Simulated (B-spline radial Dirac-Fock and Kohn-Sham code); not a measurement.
Sg⁶⁺: non-radiative channels of the L3 vacancy

System: Sg⁶⁺, configuration [Rn] 5f14 (predicted ground configuration).

The computed values come from a radial finite-basis atomic code: one-electron (LDA, Dirac) transition rates at Dirac-Fock energies. Kinetic energies are configuration averages from the vacuum level; the two-hole energies are estimated from single-hole states.

```
transition  kinetic energy (eV)  width (meV)  share (%)
   L3-M1M3               8652.6          180        3.3
   L3-M2M3               9112.8          309        5.7
   L3-M3M3              11013.1          308        5.7
   L3-M3M4              11728.6          354        6.5
   L3-M3M5              12079.3          411        7.6
   L3-M4M5              12781.6          898       16.5
   L3-M5M5              13129.0          541        9.9
   L3-M4N5              16894.8          156        2.9
   L3-M5N4              17144.2          188        3.5
   L3-M5N5              17238.5          217        4.0
```

The listed channels hold 65 % of the non-radiative rate. Summed by principal shells, of 5.44 eV in all: LMM 60.2 %, LMN 28.1 %, LMO 6.5 %, LNN 3.0 %, LNO 1.4 %, LMP 0.5 %.
